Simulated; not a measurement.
Total energies of Cu(AsMe3)(CN) (C₄H₉AsCuN) from the program at PBE0-D4/def2-TZVP, gas phase (1 Eh = 27.2114 eV = 2625.5 kJ/mol). The reference geometry is relaxed at r2SCAN-D4/def2-SVP.

```xyz
16

Cu   -1.6218    0.9651   -1.2943
As   -0.0105    0.0047   -0.0054
C    -0.3035    0.0173    1.9188
C     0.3570   -1.8796   -0.3262
C     1.7742    0.7716   -0.1284
H     0.5349   -0.4701    2.4386
H    -1.2384   -0.5141    2.1478
H    -0.3986    1.0563    2.2655
H    -0.5597   -2.4628   -0.1572
H     0.6699   -2.0164   -1.3713
H     1.1509   -2.2367    0.3466
H     2.1266    0.7073   -1.1679
H     1.7353    1.8313    0.1620
H     2.4708    0.2333    0.5316
C    -2.9306    1.7487   -2.3472
N    -3.7565    2.2439   -3.0130
```

```csv
state,geometry,energy (Eh)
charge 0 singlet,reference,-4088.34912
charge 1 doublet,reference,-4088.01339
free Cu atom (doublet),–,-1640.24417
free As atom (quartet),–,-2235.53903
free C atom (triplet),–,-37.80537
free H atom (doublet),–,-0.50104
free N atom (quartet),–,-54.54382
```

Q: Work out the vertical ionisation energy to the doublet.

A: E(charge 1 doublet) − E(charge 0 singlet) = -4088.01339 − (-4088.34912) = 0.33573 Eh = 9.14 eV. For comparison, −ε of the highest occupied level is 7.25 eV at this level, 1.89 eV less.

Q: What is the binding energy per atom against free atoms?

A: Atoms: 1 × (-1640.24417) + 1 × (-2235.53903) + 4 × (-37.80537) + 9 × (-0.50104) + 1 × (-54.54382) = -4086.05786 Eh. Binding: -4086.05786 − (-4088.34912) = 2.29126 Eh = 62.35 eV, or 3.90 eV for each of 16 atoms (no zero-point energy, no counterpoise term).

Run times: of two timed runs behind this (PBE0-D4/def2-TZVP single point; inputs of 16 atoms), the shorter took 3.7 s of wall time and the longer 8 s, on one NVIDIA H100 GPU, with 2 threads of AMD EPYC 7R13. Launch command: `dft run in.yaml --threads 2 --pin off --events-out ev --progress --plain --max-ram 22528MiB --backend cuda --devices 0, --max-vram 18GiB`. The hosts and some GPUs were shared with other jobs. The program was a development build.
